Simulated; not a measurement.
Results of a calculation; reference values are marked as such.
Db2+, 103 electrons, occupied as [Rn] 5f14 6d2 7s1. Code: a radial shooting solver on a logarithmic mesh with Libxc functionals. Model: scalar-relativistic Kohn-Sham, LDA (Slater exchange, VWN5 correlation), spin-polarised, spherical densities, point nucleus; open shells are filled with parallel spins first (spin-orbit coupling, left out, can overturn this in heavy ions).

Normalised radial functions P(r) = r R(r), r in bohr:

r         6s down  5f down    7s up
0.002275   0.1570   0.0000   0.0584
0.003108   0.1667   0.0000   0.0620
0.004246   0.1654   0.0000   0.0615
0.005801   0.1461   0.0000   0.0543
0.007925   0.1010   0.0002   0.0376
0.01083    0.0249   0.0005   0.0092
0.01467   -0.0753   0.0014  -0.0280
0.02004   -0.1816   0.0039  -0.0676
0.02738   -0.2413   0.0111  -0.0897
0.03741   -0.1873   0.0293  -0.0695
0.05111    0.0115   0.0721   0.0045
0.06982    0.2612   0.1602   0.0973
0.09539    0.3183   0.3112   0.1180
0.1303     0.0042   0.5048   0.0004
0.178     -0.4131   0.6334  -0.1540
0.2432    -0.3103   0.5122  -0.1114
0.3323     0.3586   0.0316   0.1390
0.4539     0.6271  -0.6411   0.2218
0.6202    -0.1118  -1.1023  -0.0780
0.8472    -1.0024  -1.1040  -0.3618
1.157     -1.0956  -0.7834  -0.1872
1.581     -0.6082  -0.4174   0.3172
2.16      -0.1869  -0.1662   0.6886
2.951     -0.0296  -0.0469   0.6550
4.032     -0.0020  -0.0084   0.3530
5.508     0.0000  -0.0008   0.1023
7.525     0.0000  0.0000   0.0139

6s down: eigenvalue -102.03 eV, 5 radial nodes at r = 0.0117, 0.0504, 0.131, 0.285, 0.599 bohr, <r> = 1.10 bohr, 90 % of the charge inside 1.56 bohr. 5f down: eigenvalue -40.968 eV, 1 radial node at r = 0.337 bohr, <r> = 0.895 bohr, 90 % of the charge inside 1.39 bohr. 7s up: eigenvalue -21.807 eV, 6 radial nodes at r = 0.0117, 0.0504, 0.130, 0.283, 0.583, 1.31 bohr, <r> = 2.72 bohr, 90 % of the charge inside 3.87 bohr.

The run behind this took 1.1 s (wall time) on one thread of Intel Xeon Platinum 8259CL. The host was shared with other jobs.
